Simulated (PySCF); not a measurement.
## Spinor energies of Pu⁸⁷⁺ (plutonium, charge +87)

Start: [He] 2s2 2p3; 2p1/2 filled at m_j = -1/2, +1/2; 2p3/2 filled at m_j = +3/2. Calculated with PySCF 2.14 in an even-tempered Gaussian basis (16 s from 88 bohr⁻², ratio 2.4; 14 p from 110 bohr⁻², ratio 2.4; 5 d from 370 bohr⁻², ratio 2.6; 4 f from 560 bohr⁻², ratio 2.6): generalised Hartree-Fock with the X2C-1e Hamiltonian and a Gaussian nucleus; one run each with spin-orbit coupling (SO) switched off, then screened by Boettger's factors.

```
spinor shell  electrons  ε, spin-free (eV)  ε, screened SO (eV)  weight of nominal j (screened SO)  rms radius, screened SO (bohr)
       1s1/2          2          -133440.5            -133274.8                              1.000                          0.0147
       2s1/2          2           -32913.1             -32862.7                              1.000                          0.0584
       2p1/2          2           -29122.1             -32365.4                              1.000                          0.0485
       2p3/2          1           -29122.1             -27876.0                              1.000                          0.0576
```

```tsv
quantity	spin-free	screened SO
E (hartree)	-15923.46151	-16123.38999
M_J	3/2	3/2
⟨J²⟩	3.750	3.750
⟨L²⟩	0.000	2.666
⟨S²⟩	3.750	1.457
```

Each row is a mean over spinors that exchange with the open shell spreads.

Breit and QED terms are absent; they matter most for the inner s and p1/2 levels.

Densities and radii are taken from the X2C orbitals without a picture-change correction, which distorts them close to the nucleus.

Without spin-orbit coupling the j labels of p, d and f shells carry no meaning; the spin-free column gives the mean over the occupied spinors of each nl shell.

Time and hardware: of two timed runs behind this, the shorter needed 3.5 s of wall time and the longer 8.9 s, on one thread of Intel Xeon Platinum 8375C. The hosts were shared with other jobs, which can slow a run. Work shared with other runs, such as the integrals, isn't counted.
